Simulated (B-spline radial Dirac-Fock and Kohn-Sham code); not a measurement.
Md 4d5/2: cross section and angular parameters

System: neutral mendelevium, configuration [Rn] 5f13 7s2; threshold 1028.1 eV (orbital energy of the model). The computed values come from a radial atomic solver: Dirac-Hartree-Slater photoionisation with a Latter tail; cross sections with all multipoles, angular parameters from the dipole term and its interference with E2.

Input of the calculation (task.json; shells as n, l, electrons):

```json
{"items": [{
  "Z": 101,
  "q": 0,
  "cfg": [[1, 0, 2], [2, 0, 2], [2, 1, 6], [3, 0, 2], [3, 1, 6], [3, 2, 10], [4, 0, 2], [4, 1, 6], [4, 2, 10], [4, 3, 14], [5, 0, 2], [5, 1, 6], [5, 2, 10], [5, 3, 13], [6, 0, 2], [6, 1, 6], [7, 0, 2]],
  "A": 258,
  "rrms": 5.8921,
  "do": "xps",
  "hv": [53.1, 61.2, 70.7, 77.5, 98.0, 100, 154.0, 155.0, 172.0, 200, 295.0, 300, 370.0, 373.0, 600, 649.0, 1040.0, 1253.6, 1750.0, 2600.0, 2810.0, 3340.0, 4910.0, 6000, 6270.0, 8047.8, 9251.7, 9920.0, 9950.0, 10700.0]
}]}
```

Run with: `python xray2_run.py task.json out`

For linearly polarised light dσ/dΩ = σ/(4π) [1 + β P₂(cos θ) + (δ + γ cos²θ) sin θ cos φ], with θ from the polarisation vector and φ the angle between the beam and the projection of the electron momentum on the plane normal to the polarisation.

```tsv
hν (eV)	σ (kb)	β	γ	δ
1040	191	1.526	0.034	0.006
1253.6	316	0.023	-0.070	0.206
1750	223	0.793	0.237	0.066
2600	119	1.189	-0.014	0.010
2810	103	1.233	-0.045	0.009
3340	73.4	1.306	-0.069	0.014
4910	31.1	1.373	0.102	0.037
6000	19.1	1.371	0.289	0.053
6270	17.1	1.368	0.337	0.057
8047.8	?	?	?	?
9251.7	6.00	1.311	0.857	0.101
9920	4.92	1.295	0.963	0.111
9950	4.88	1.295	0.968	0.112
10700	3.96	1.277	1.080	0.123
```

Problem. Give the values at Cu Kα (8047.8 eV).

Solution. σ = 8.84 kb, β = 1.338, γ = 0.655, δ = 0.084.
